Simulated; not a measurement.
Results of a calculation; reference values are marked as such.
Ar2+, 16 electrons, occupied as [Ne] 3s2 3p4. Level of theory: scalar-relativistic Kohn-Sham, XLYP, spin-polarised, spherical densities, point nucleus; open shells are filled with parallel spins first (a radial shooting solver on a logarithmic mesh with Libxc functionals).

Local quantities along the radius. ELF = 1/(1 + alpha^2) is the electron localisation function; alpha = (tau - tau_W)/tau_unif compares the Pauli kinetic energy density with that of the uniform gas (summed over spins). tau is taken from the large components.

r (bohr),ELF,alpha
0.004603,1.000,0.01235
0.005946,1.000,0.01305
0.00762,1.000,0.01407
0.009843,1.000,0.01562
0.01261,1.000,0.01785
0.01629,1.000,0.02137
0.02088,0.999,0.02681
0.02697,0.999,0.03631
0.03456,0.997,0.05301
0.04464,0.992,0.08741
0.05721,0.975,0.1610
0.0739,0.893,0.3464
0.0947,0.620,0.7823
0.1223,0.297,1.539
0.1568,0.259,1.692
0.2025,0.497,1.005
0.2595,0.761,0.5598
0.3352,0.856,0.4103
0.4296,0.821,0.4663
0.5549,0.458,1.087
0.7168,0.108,2.869
0.9185,0.346,1.376
1.186,0.830,0.4527
1.52,0.876,0.3766
1.964,0.775,0.5388
2.517,0.459,1.086
3.251,0.089,3.200
4.166,0.005,13.96
5.382,0.000,114.9

On this mesh the ELF has minima near r = 0.14, 0.72 bohr, which separate the shells, and maxima near 0.34 (0.86), 1.5 (0.88).

Run time: the run behind this took 0.13 s of wall time on one thread of Arm Neoverse V2. The host was shared with other jobs.
